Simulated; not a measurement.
`BB1CO1` + NH₃ → `BN` + `B1CO1`  (cleavage of the B–B bond)

Computed with an electronic-structure code on PBE0-D4/def2-TZVP structures; ΔE is electronic, products minus reactants. CCSD(T)/CBS adds triple-zeta CCSD(T) − MP2 to the extrapolated MP2 energy (def2 sets, frozen cores). This one scheme is used for every species. Functionals use def2-TZVPP. B3LYP here is the variant with VWN-RPA as its local correlation; programs differ in this.

`BB1CO1`:

Cartesian coordinates in Å:
```
B 0.937 -1.225 0.603
B -0.133 -0.201 -0.104
C -0.687 1.187 -0.427
O -1.227 -0.101 -0.874
H 0.771 -1.623 1.719
H 1.951 -1.540 0.053
H -0.276 1.789 -1.234
H -1.337 1.715 0.265
```

NH₃:

Z-matrix (Å, degrees):
```
N
H 1 1.013
H 1 1.013 2 107.1
H 1 1.013 2 107.1 3 -114.5
```

`BN`:

Cartesian coordinates in Å:
```
B -0.504 -0.447 -0.110
N 0.518 0.460 0.113
H -0.390 -1.244 -0.996
H -1.476 -0.410 0.588
H 0.489 1.156 0.839
H 1.362 0.486 -0.434
```

`B1CO1`:

Z-matrix (Å, degrees):
```
C
O 1 1.500
B 1 1.510 2 52.3
H 1 1.086 2 112.6 3 -114.3
H 1 1.086 2 112.6 3 114.3
H 3 1.183 1 159.3 2 180.0
```

Question: Is it downhill or uphill in electronic energy at CCSD(T)/CBS, and by how much? (An estimate is asked.)

Answer: Computed: Downhill: ΔE = -35.1 kcal/mol.

Question: What do these levels give: LDA (SPW92), BHLYP-D4, B3LYP, RPA@PBE/def2-TZVPP, CCSD/def2-TZVPP, HF/def2-QZVPP? (An estimate is asked.)

Answer: the program gave: LDA (SPW92) -36.3, BHLYP-D4 -35.9, B3LYP -35.8, RPA@PBE/def2-TZVPP -35.9, CCSD/def2-TZVPP -35.3, HF/def2-QZVPP -35.7 kcal/mol.

Largest T1 diagnostic among the species: 0.016.

From BLYP to BHLYP (50 % exact exchange), in def2-TZVPP and without D4, ΔE moves by −1.1 kcal/mol. Leaving LDA and LC-ωPBE aside and taking each functional with its dispersion term where it has one, the values, not all of them listed here, spread over 4.5 kcal/mol, from CAM-B3LYP-D4 to B97M-V. LDA lies −2.5 kcal/mol from PBE without D4. At CCSD(T), def2-SVP lies −5.0 kcal/mol from the extrapolated value and def2-TZVPP −0.4 kcal/mol.

Wall-clock times of runs on species here (4 to 8 atoms): CCSD(T)/def2-SVP single point (4 runs), 0.35 to 1.8 s each; CAM-B3LYP-D4/def2-TZVPP single point (4 runs), 0.56 to 2.4 s each; LC-wPBE/def2-TZVPP single point (3 runs), 0.75 to 1.9 s each; CCSD(T)/def2-TZVPP single point (4 runs), 1.6 to 34 s each; MP2/def2-QZVPP single point (2 runs), 5.5 to 13 s each; PBE0-D4/def2-TZVP vibrational analysis (4 runs), 7.5 to 75 s each. They ran on 2 threads of AMD EPYC 7R13 or Arm Neoverse V1 (where recorded). Some hosts were shared with other jobs. The program was a development build.
